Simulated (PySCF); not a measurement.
C$_{4}$F$_{5}$, charge +1, singlet, at a GFN2-xTB geometry (a state made from the parent by changing its charge), with bond 1-2 at 1.3 times its length; DF-TPSS/def2-SVP (PySCF).

The PySCF input:
```python
from pyscf import gto, scf, dft

mol = gto.M(
    atom='''
F     2.99638507    1.08967455    0.18216685
C     1.89924300   -0.14719018    0.45865476
F     2.36405156   -1.08724520    1.20896925
C     0.64006218   -0.09860538    0.05832470
C    -0.52668321   -0.19666362   -0.59364375
F    -0.63406909   -0.77543006   -1.77271807
C    -1.74391453    0.32039394   -0.05729816
F    -2.85123199    0.23536623   -0.66027478
F    -1.80108722    0.90444162    1.06736016
''',
    basis='def2-svp',
    charge=1,
    verbose=4,
)

mf = dft.RKS(mol)
mf.xc = 'tpss'
mf.diis_space = 4
mf = mf.density_fit(auxbasis='def2-universal-jkfit')
mf.kernel()
mf.analyze()
```

Problem. Predict the main parts of the log of this PySCF run.

Solution. 
```
PySCF version 2.14.0

[INPUT] verbose = 4
[INPUT] num. atoms = 9
[INPUT] num. electrons = 68
[INPUT] charge = 1
[INPUT] spin (= nelec alpha-beta = 2S) = 0
[INPUT] symmetry False subgroup None
[INPUT] Mole.unit = angstrom
[INPUT] Symbol           X                Y                Z      unit          X                Y                Z       unit  Magmom
[INPUT]  1 F      2.996385070000   1.089674550000   0.182166850000 AA    5.662347146036   2.059186464409   0.344245455475 Bohr   0.0
[INPUT]  2 C      1.899243000000  -0.147190180000   0.458654760000 AA    3.589049113997  -0.278149128425   0.866731882128 Bohr   0.0
[INPUT]  3 F      2.364051560000  -1.087245200000   1.208969250000 AA    4.467409992751  -2.054595658248   2.284620775521 Bohr   0.0
[INPUT]  4 C      0.640062180000  -0.098605380000   0.058324700000 AA    1.209542222892  -0.186337162609   0.110217709297 Bohr   0.0
[INPUT]  5 C     -0.526683210000  -0.196663620000  -0.593643750000 AA   -0.995287021307  -0.371640380466  -1.121824103060 Bohr   0.0
[INPUT]  6 F     -0.634069090000  -0.775430060000  -1.772718070000 AA   -1.198216924152  -1.465350442155  -3.349951648368 Bohr   0.0
[INPUT]  7 C     -1.743914530000   0.320393940000  -0.057298160000 AA   -3.295520846350   0.605456798570  -0.108277829842 Bohr   0.0
[INPUT]  8 F     -2.851231990000   0.235366230000  -0.660274780000 AA   -5.388047578699   0.444777713671  -1.247738501157 Bohr   0.0
[INPUT]  9 F     -1.801087220000   0.904441620000   1.067360160000 AA   -3.403561572254   1.709146957458   2.017018378672 Bohr   0.0

nuclear repulsion = 425.581682705591
number of shells = 54
number of NR pGTOs = 216
number of NR cGTOs = 126
basis = def2-svp
ecp = {}

******** <class 'pyscf.df.df_jk.DFRKS'> ********
method = DFRKS
initial guess = minao
damping factor = 0
level_shift factor = 0
DIIS = <class 'pyscf.scf.diis.CDIIS'>
diis_start_cycle = 1
diis_space = 4
diis_damp = 0
SCF conv_tol = 1e-09
SCF conv_tol_grad = None
SCF max_cycles = 50
direct_scf = False
XC library pyscf.dft.libxc version 7.1.2
    S. Lehtola, C. Steigemann, M. J. T. Oliveira, and M. A. L. Marques,  SoftwareX 7, 1–5 (2018)
XC functionals = tpss
    J. Tao, J. P. Perdew, V. N. Staroverov, and G. E. Scuseria,  Phys. Rev. Lett. 91, 146401 (2003)
    J. P. Perdew, J. Tao, V. N. Staroverov, and G. E. Scuseria,  J. Chem. Phys. 120, 6898 (2004)
    J. Tao, J. P. Perdew, V. N. Staroverov, and G. E. Scuseria,  Phys. Rev. Lett. 91, 146401 (2003)
    J. P. Perdew, J. Tao, V. N. Staroverov, and G. E. Scuseria,  J. Chem. Phys. 120, 6898 (2004)
radial grids:
    Treutler-Ahlrichs [JCP 102, 346 (1995); DOI:10.1063/1.469408] (M4) radial grids

becke partition: Becke, JCP 88, 2547 (1988); DOI:10.1063/1.454033
pruning grids: <function nwchem_prune>
grids dens level: 3
symmetrized grids: False
atomic radii adjust function: <function treutler_atomic_radii_adjust>
small_rho_cutoff = 0
Set gradient conv threshold to 3.16228e-05
Initial guess from minao.
tot grids = 127784
init E= -652.326189690731
  HOMO = -0.292898080850013  LUMO = -0.177840916997106  gap/eV = 3.13086
cycle= 1 E= -650.389313270461  delta_E= 1.94  |g|= 1.22  |ddm|=  3.7
  HOMO = -0.362866698553994  LUMO = -0.335776236548495  gap/eV = 0.73717
cycle= 2 E= -641.747371280082  delta_E= 8.64  |g|= 4.91  |ddm|= 4.55
  HOMO = -0.460084789645081  LUMO = -0.411309909366333  gap/eV = 1.32723
cycle= 3 E= -650.044180456022  delta_E= -8.3  |g|= 1.74  |ddm|= 4.14
  HOMO = -0.480769654783347  LUMO = -0.409559252044915  gap/eV = 1.93773
cycle= 4 E= -650.693010335806  delta_E= -0.649  |g|= 0.244  |ddm|= 1.47
  HOMO = -0.499161873999181  LUMO = -0.418950897119998  gap/eV = 2.18265
cycle= 5 E= -650.666520754133  delta_E= 0.0265  |g|= 0.39  |ddm|= 0.553
  HOMO = -0.481706100790623  LUMO = -0.423547388730434  gap/eV = 1.58258
cycle= 6 E= -650.70196108434  delta_E= -0.0354  |g|= 0.119  |ddm|= 0.502
  HOMO = -0.490348420361694  LUMO = -0.418548127383813  gap/eV = 1.95379
cycle= 7 E= -650.705716076427  delta_E= -0.00375  |g|= 0.0684  |ddm|= 0.225
  HOMO = -0.485824938678489  LUMO = -0.41735905100363  gap/eV = 1.86305
cycle= 8 E= -650.706907340583  delta_E= -0.00119  |g|= 0.0257  |ddm|= 0.0862
  HOMO = -0.487356482664795  LUMO = -0.418372212663858  gap/eV = 1.87716
cycle= 9 E= -650.706467457392  delta_E= 0.00044  |g|= 0.054  |ddm|= 0.0639
  HOMO = -0.487297592574875  LUMO = -0.418591705981231  gap/eV = 1.86958
cycle= 10 E= -650.707012503767  delta_E= -0.000545  |g|= 0.0133  |ddm|= 0.0495
  HOMO = -0.486560631947539  LUMO = -0.418592545887831  gap/eV = 1.84951
cycle= 11 E= -650.707015784887  delta_E= -3.28e-06  |g|= 0.0111  |ddm|= 0.0215
  HOMO = -0.487427785341024  LUMO = -0.418182479784  gap/eV = 1.88426
cycle= 12 E= -650.707033055109  delta_E= -1.73e-05  |g|= 0.0083  |ddm|= 0.0214
  HOMO = -0.486553254688356  LUMO = -0.41807704277628  gap/eV = 1.86333
cycle= 13 E= -650.707020688709  delta_E= 1.24e-05  |g|= 0.0109  |ddm|= 0.0185
  HOMO = -0.486920421633623  LUMO = -0.418277462011659  gap/eV = 1.86787
cycle= 14 E= -650.707052883786  delta_E= -3.22e-05  |g|= 0.00208  |ddm|= 0.0111
  HOMO = -0.486930981951454  LUMO = -0.418361084876937  gap/eV = 1.86588
cycle= 15 E= -650.707049604446  delta_E= 3.28e-06  |g|= 0.00437  |ddm|= 0.00529
  HOMO = -0.486874458315152  LUMO = -0.418304058341925  gap/eV = 1.86590
cycle= 16 E= -650.707052994849  delta_E= -3.39e-06  |g|= 0.00175  |ddm|= 0.00462
  HOMO = -0.487017432926101  LUMO = -0.418264685171428  gap/eV = 1.87086
cycle= 17 E= -650.707053083393  delta_E= -8.85e-08  |g|= 0.0014  |ddm|= 0.00331
  HOMO = -0.486919176651619  LUMO = -0.418289733806005  gap/eV = 1.86750
cycle= 18 E= -650.70705366873  delta_E= -5.85e-07  |g|= 0.000535  |ddm|= 0.00205
  HOMO = -0.486950097235027  LUMO = -0.418315093496134  gap/eV = 1.86765
cycle= 19 E= -650.707053442998  delta_E= 2.26e-07  |g|= 0.00113  |ddm|= 0.00145
  HOMO = -0.486931956386266  LUMO = -0.418295930329536  gap/eV = 1.86768
cycle= 20 E= -650.707053729265  delta_E= -2.86e-07  |g|= 0.000255  |ddm|= 0.00104
  HOMO = -0.486927940369034  LUMO = -0.418290900369948  gap/eV = 1.86771
cycle= 21 E= -650.707053723987  delta_E= 5.28e-09  |g|= 0.000295  |ddm|= 0.000435
  HOMO = -0.486946646920407  LUMO = -0.418290150352882  gap/eV = 1.86824
cycle= 22 E= -650.707053729407  delta_E= -5.42e-09  |g|= 0.000204  |ddm|= 0.000447
  HOMO = -0.486925630758529  LUMO = -0.418295702942078  gap/eV = 1.86752
cycle= 23 E= -650.707053730993  delta_E= -1.59e-09  |g|= 0.000211  |ddm|= 0.000455
  HOMO = -0.486934866559697  LUMO = -0.418294922089493  gap/eV = 1.86779
cycle= 24 E= -650.707053742618  delta_E= -1.16e-08  |g|= 5.29e-05  |ddm|= 0.000232
  HOMO = -0.486931895970892  LUMO = -0.418293107802878  gap/eV = 1.86776
cycle= 25 E= -650.707053740384  delta_E= 2.23e-09  |g|= 0.000121  |ddm|= 0.000138
  HOMO = -0.486933068955302  LUMO = -0.418292872009734  gap/eV = 1.86779
cycle= 26 E= -650.70705374266  delta_E= -2.28e-09  |g|= 5.19e-05  |ddm|= 0.000123
  HOMO = -0.486935656009533  LUMO = -0.418293256750411  gap/eV = 1.86785
cycle= 27 E= -650.70705374298  delta_E= -3.2e-10  |g|= 3.18e-05  |ddm|= 7.05e-05
  HOMO = -0.486933198488938  LUMO = -0.418293919645603  gap/eV = 1.86777
cycle= 28 E= -650.70705374321  delta_E= -2.3e-10  |g|= 1.73e-05  |ddm|= 5.35e-05
  HOMO = -0.486936986727109  LUMO = -0.418293280086  gap/eV = 1.86789
Extra cycle  E= -650.707053742332  delta_E= 8.78e-10  |g|= 5.58e-05  |ddm|= 8.3e-05
converged SCF energy = -650.707053742332
**** SCF Summaries ****
Total Energy =                        -650.707053742332050
Nuclear Repulsion Energy =             425.581682705591334
One-electron Energy =                -1729.755710820033073
Two-electron Energy =                  653.466974372109689
Two-electron Coulomb Energy =          726.912460648204387
DFT Exchange-Correlation Energy =      -73.445486276094755
HOMO-LUMO gap [eV] =                     1.867890399254854
**** MO energy ****
MO #1   energy= -24.765077088498   occ= 2
MO #2   energy= -24.763509390994   occ= 2
MO #3   energy= -24.7065986098434  occ= 2
MO #4   energy= -24.6790120177274  occ= 2
MO #5   energy= -24.617025390052   occ= 2
MO #6   energy= -10.5056409820628  occ= 2
MO #7   energy= -10.4226752387505  occ= 2
MO #8   energy= -10.3885039248521  occ= 2
MO #9   energy= -10.3027761894825  occ= 2
MO #10  energy= -1.51958923244084  occ= 2
MO #11  energy= -1.4530996318418   occ= 2
MO #12  energy= -1.41577271186432  occ= 2
MO #13  energy= -1.39028375584098  occ= 2
MO #14  energy= -1.23190448992469  occ= 2
MO #15  energy= -1.02688509731959  occ= 2
MO #16  energy= -0.955800861893014 occ= 2
MO #17  energy= -0.882321761136028 occ= 2
MO #18  energy= -0.837870191146708 occ= 2
MO #19  energy= -0.818675992585631 occ= 2
MO #20  energy= -0.781513180905307 occ= 2
MO #21  energy= -0.769996040161694 occ= 2
MO #22  energy= -0.746543055605209 occ= 2
MO #23  energy= -0.693860768959547 occ= 2
MO #24  energy= -0.685573059305959 occ= 2
MO #25  energy= -0.684905272012186 occ= 2
MO #26  energy= -0.675043473051231 occ= 2
MO #27  energy= -0.662579175712199 occ= 2
MO #28  energy= -0.661641390154805 occ= 2
MO #29  energy= -0.597820119185312 occ= 2
MO #30  energy= -0.585577981294004 occ= 2
MO #31  energy= -0.532356272136323 occ= 2
MO #32  energy= -0.526862191915085 occ= 2
MO #33  energy= -0.512291228465765 occ= 2
MO #34  energy= -0.486936986727109 occ= 2
MO #35  energy= -0.418293280086    occ= 0
MO #36  energy= -0.296216339393133 occ= 0
MO #37  energy= -0.288865768461304 occ= 0
MO #38  energy= -0.225237434486652 occ= 0
MO #39  energy= -0.148649299122401 occ= 0
MO #40  energy= -0.143916558780627 occ= 0
MO #41  energy= -0.0440503456057226 occ= 0
MO #42  energy= -0.0180169416757296 occ= 0
 ** Mulliken pop on meta-lowdin orthogonal AOs  **
 ** Mulliken pop  **
 ** Mulliken atomic charges  **
charge of    0F =     -0.19692
charge of    1C =      0.53725
charge of    2F =     -0.05753
charge of    3C =      0.01216
charge of    4C =      0.26136
charge of    5F =     -0.15641
charge of    6C =      0.69018
charge of    7F =     -0.03864
charge of    8F =     -0.05145

WARN: System has nonzero charge 1; the dipole moment is origin-dependent.
Location of origin: [0. 0. 0.]

Dipole moment(X, Y, Z, Debye): -3.33719, -0.15823,  0.52102
```
